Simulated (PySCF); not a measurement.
# [Cr(F)3] (charge 0, multiplicity 4)

Method: TPSSh-D3(BJ)/def2-TZVP // TPSS-D3(BJ)/def2-SVP run with PySCF 2.14.0.

```json
{
 "highest_occupied_spin_orbital": "-7.66 eV",
 "dipole_moment": "0.16 D (from the slight non-planarity of this geometry; zero by symmetry for trigonal planar CrF3)",
 "mean_distance_from_the_central_atom_to_its_bonded_neighbours": "1.717 Å",
 "coordination_number": "3",
 "charge on the central atom (Mulliken)": "1.43 e",
 "charge on the central atom (meta-Löwdin)": "1.45 e",
 "spin population on the central atom (Mulliken)": "3.03",
 "total_energy": "-1344.2828 Ha",
 "cost": "about 7 core-minutes (a rough figure)"
}
```

Bonds (Å): Cr1–F2 1.717, Cr1–F3 1.717, Cr1–F4 1.717. Angles (°): F2–Cr1–F3 119.9, F2–Cr1–F4 119.8, F3–Cr1–F4 120.1.
Charge 0, spin multiplicity 4.
